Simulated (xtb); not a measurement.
C5H9O3, charge -1, singlet, at a GFN2-xTB geometry (a state made from the parent by changing its charge); GFN2-xTB (xtb).

The xtb input:
```
$ xtb mol.xyz --gfn 2 --chrg -1 --hess --json

# file mol.xyz
17

C      2.76428167     0.02032316     0.86952861
C      1.61935046    -0.12416121    -0.12695538
O      1.74840559    -0.69107871    -1.19529565
O      0.53081980     0.45026855     0.33963106
C     -0.73141036     0.25234398    -0.30773061
C     -1.46598556     1.57603375    -0.39246745
C     -1.62289177    -0.78122846     0.52706274
O     -2.82637619    -0.90020259     0.05958777
H      3.71423001    -0.00073276     0.34211685
H      2.65562580     0.94510300     1.42887293
H      2.72735988    -0.81634912     1.56509304
H     -0.56533635    -0.16719652    -1.30447630
H     -1.41389722     2.08334797     0.56928856
H     -1.06289584     2.22800338    -1.16842192
H     -2.50371578     1.32524240    -0.60645914
H     -0.99847619    -1.73438772     0.52675964
H     -1.55575428    -0.39479586     1.59921369
```

### Question
Write the output that xtb gives for this input, abridged.

### Answer

```
   ID    Z sym.   atoms
    1    6 C      1, 2, 5-7
    2    8 O      3, 4, 8
    3    1 H      9-17

           -------------------------------------------------
          |                Calculation Setup                |
           -------------------------------------------------

           -------------------------------------------------
          |                 G F N 2 - x T B                 |
           -------------------------------------------------

          ...................................................
          :                      SETUP                      :
          :.................................................:
          :  # basis functions                  41          :
          :  # atomic orbitals                  41          :
          :  # shells                           25          :
          :  # electrons                        48          :
          :  max. iterations                   250          :
          :  Hamiltonian                  GFN2-xTB          :
          :  restarted?                      false          :
          :  GBSA solvation                  false          :
          :  PC potential                    false          :
          :  electronic temp.          300.0000000     K    :
          :  accuracy                    1.0000000          :
          :  -> integral cutoff          0.2500000E+02      :
          :  -> integral neglect         0.1000000E-07      :
          :  -> SCF convergence          0.1000000E-05 Eh   :
          :  -> wf. convergence          0.1000000E-03 e    :
          :  Broyden damping             0.4000000          :
          :  net charge                         -1          :
          :  unpaired electrons                  0          :
          ...................................................

 iter      E             dE          RMSdq      gap      omega  full diag
   1    -27.7991810 -0.277992E+02  0.480E+00    5.47       0.0  T
   2    -27.9226303 -0.123449E+00  0.235E+00    1.99       1.0  T
   3    -27.9318450 -0.921467E-02  0.131E+00    1.44       1.0  T
   4    -27.9310147  0.830260E-03  0.507E-01    0.81       1.0  T
   5    -27.9327381 -0.172345E-02  0.376E-01    1.66       1.0  T
   6    -27.9346342 -0.189602E-02  0.102E-01    1.30       1.0  T
   7    -27.9347446 -0.110397E-03  0.406E-02    1.20       1.0  T
   8    -27.9347451 -0.536643E-06  0.669E-03    1.20       3.6  T
[...]
         :: total energy             -27.681467819281 Eh    ::
[...]
       1     44.17    -1.50943 ( 37.85%)    -1.09296 ( 62.15%)    -1.25060
       2     55.75    -1.37215 ( 60.72%)    -1.02405 ( 39.28%)    -1.23541
       3     84.19    -1.13024 ( 88.93%)    -0.90204 ( 11.07%)    -1.10498
       4     96.12    -1.05290 ( 93.18%)    -0.86278 (  6.82%)    -1.03993
       5    185.84    -0.67647 ( 99.48%)    -0.66755 (  0.52%)    -0.67643
       6    201.13    -0.63288 ( 99.62%)    -0.64413 (  0.38%)    -0.63292
       7    240.13    -0.53724 ( 99.81%)    -0.59164 (  0.19%)    -0.53734
   ------------------------------------------------------------------------

   temp. (K)  partition function   enthalpy   heat capacity  entropy
                                   cal/mol     cal/K/mol   cal/K/mol   J/K/mol
 298.15  VIB  0.170E+04             4330.807     25.501     27.851
         ROT  0.412E+06              888.752      2.981     28.676
         INT  0.700E+09             5219.559     28.482     56.527
         TR   0.123E+28             1481.254      4.968     40.171
         TOT                        6700.8129    33.4498    96.6979   404.5839

       T/K    H(0)-H(T)+PV         H(T)/Eh          T*S/Eh         G(T)/Eh
   ------------------------------------------------------------------------
    298.15    0.106784E-01    0.142194E+00    0.459443E-01    0.962496E-01
   ------------------------------------------------------------------------

         :::::::::::::::::::::::::::::::::::::::::::::::::::::
         ::                  THERMODYNAMIC                  ::
         :::::::::::::::::::::::::::::::::::::::::::::::::::::
         :: total free energy         -27.585218255182 Eh   ::
         ::.................................................::
         :: total energy              -27.681467819588 Eh   ::
         :: zero point energy           0.131515414521 Eh   ::
         :: G(RRHO) w/o ZPVE           -0.035265850114 Eh   ::
         :: G(RRHO) contrib.            0.096249564406 Eh   ::
         :::::::::::::::::::::::::::::::::::::::::::::::::::::

           -------------------------------------------------
          | TOTAL ENERGY              -27.681467819588 Eh   |
          | TOTAL ENTHALPY            -27.539273980047 Eh   |
          | TOTAL FREE ENERGY         -27.585218255182 Eh   |
          | GRADIENT NORM               0.000043607684 Eh/α |
          | HOMO-LUMO GAP               1.200689439947 eV   |
           -------------------------------------------------

normal termination of xtb
```
